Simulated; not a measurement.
Results of a calculation; reference values are marked as such.
Numerical settings for the radium ion Ra3+, [Hg] 6p5. Level of theory: scalar-relativistic Kohn-Sham, BLYP, spin-unpolarised, spherical densities, point nucleus (a radial shooting solver on a logarithmic mesh with Libxc functionals). The defaults (mesh step 0.008 in ln r, mesh end at 40 bohr or more with all orbitals vanishing there, Anderson mixing 0.5 over 9 steps, residual threshold near 1e-9 with the energy settled to 1e-9 hartree or 1e-11 of itself, here a cap of 89 iterations) give E = -24973.692 hartree and 6p at -38.848 eV in 15 iterations. Run on one thread of a shared host, so times are rough (Arm Neoverse N1): 0.23 s of CPU time, 0.23 s wall, 15 iterations on 2546 mesh points. One setting is changed at a time: mesh step in ln r 0.05; mesh step in ln r 0.2; mesh step in ln r 0.08; mesh end (bohr) 400; mesh end (bohr) 8; residual threshold 0.1; residual threshold 1e-05; mixing 0.05; linear mixing, mixing 0.5; linear mixing, mixing 0.05; mixing history 2; iteration cap 2. Which runs fail to converge, and which converge to a wrong energy?

Answer. Not converged within the cap: mesh step in ln r 0.2; mesh step in ln r 0.08; linear mixing, mixing 0.05; iteration cap 2. No run marked as converged misses the energy by more than 1 mhartree.
